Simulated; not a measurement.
`BN([SiH3])[SiH2]F` + `CCC(Cl)Cl` → `[SiH3]CC(Cl)Cl` + `BN(C)[SiH2]F`  (formal exchange of groups at the Si–N bond)

Program: an electronic-structure code. Geometries: PBE0-D4/def2-TZVP. ΔE: electronic, gas phase. CCSD(T)/CBS adds triple-zeta CCSD(T) − MP2 to the extrapolated MP2 energy (def2 sets, frozen cores). Functionals use def2-TZVPP. One conformer a species, not always the lowest.

CCSD(T)/CBS gives +85.8 kJ/mol.

Another level gave +86.5 kJ/mol. Which?
A. PBE0/def2-TZVPP
B. r2SCAN-D4/def2-TZVPP
C. CCSD/def2-TZVPP
D. PBE-D4/def2-TZVPP

C. CCSD/def2-TZVPP 86.5, PBE-D4 71.5, PBE0 77.1, r2SCAN-D4 81.1 kJ/mol.

Largest T1 diagnostic among the species: 0.012.

From PBE to PBE0 (25 % exact exchange), in def2-TZVPP and without D4, ΔE moves by +6.6 kJ/mol. In def2-TZVPP, CCSD(T) changes the Hartree–Fock value by −10.4 kJ/mol (the triples alone add −1.8 kJ/mol) and MP2 changes it by −6.8 kJ/mol.

CCSD(T)/CBS has its own doubt, a few kJ/mol and more with outer-core shells, so smaller differences from it don't rank the levels.

Wall-clock times of runs on species here (11 to 12 atoms): PBE-D4/def2-TZVPP single point (4 runs), 2.6 to 3.2 s each; CCSD(T)/def2-TZVPP single point (4 runs), 2.6 to 3.4 min each. They ran on 4 threads of Arm Neoverse V1 or Intel Xeon Platinum 8375C. The hosts were shared, and the program was a development build.
